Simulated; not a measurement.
A geometry optimisation of CH4AlGaSn with PBE0-D3(BJ)/def2-SVP

The starting geometry of this gas-phase singlet was optimised with GFN2-xTB.

```yaml
atoms:
  - { symbol: C, position_ang: [0.4142, 0.1786, -0.3881] }
  - { symbol: Al, position_ang: [-0.7076, -0.0198, 1.3160] }
  - { symbol: Ga, position_ang: [0.9624, 1.7962, -1.7801] }
  - { symbol: Sn, position_ang: [-1.2503, 2.2503, 0.2805] }
  - { symbol: H, position_ang: [0.1748, 2.7471, 1.2403] }
  - { symbol: H, position_ang: [0.1043, -0.7115, -0.9644] }
  - { symbol: H, position_ang: [-0.7083, -1.2032, 2.3523] }
  - { symbol: H, position_ang: [1.3785, -0.0667, 0.0984] }
```

**Question.** Where would you expect an optimisation with PBE0-D3(BJ)/def2-SVP to take it?

**Answer.** New bonds form, giving a structure with H5 bridging Sn4 and Al2, given below by its coordinates. Distances that change by over a tenth: Sn4–H5 (1.79 → 1.97 Å). Contacts that close: Al2–H5 (2.91 → 1.83 Å), Ga3–Sn4 (3.06 → 2.89 Å).

The energy falls by 0.35 eV over 19 steps:

| step | E − E(last) (eV) |
| --- | --- |
| 1 | 0.354 |
| 3 | 0.200 |
| 5 | 0.185 |
| 7 | 0.150 |
| 9 | 0.034 |
| 11 | 0.015 |
| 13 | 0.001 |
| 15 | 0.000 |
| 17 | 0.000 |
| 19 | 0.000 |

Final geometry (Å):

```xyz
8

C     0.2896    0.1918   -0.4209
Al   -0.6107    0.1629    1.3581
Ga    1.1971    1.7873   -1.6472
Sn   -1.1805    2.2038   -0.0495
H    -0.1133    1.9110    1.5820
H    -0.0382   -0.5877   -1.1257
H    -0.5488   -0.7611    2.6444
H     1.3730    0.0630   -0.1865
```

Frequencies at the end are all real (lowest 93 cm⁻¹). Atoms past krypton carry core potentials, without spin–orbit terms. Run with an electronic-structure code, 69 s on 2 threads of Arm Neoverse V1, on a shared host.
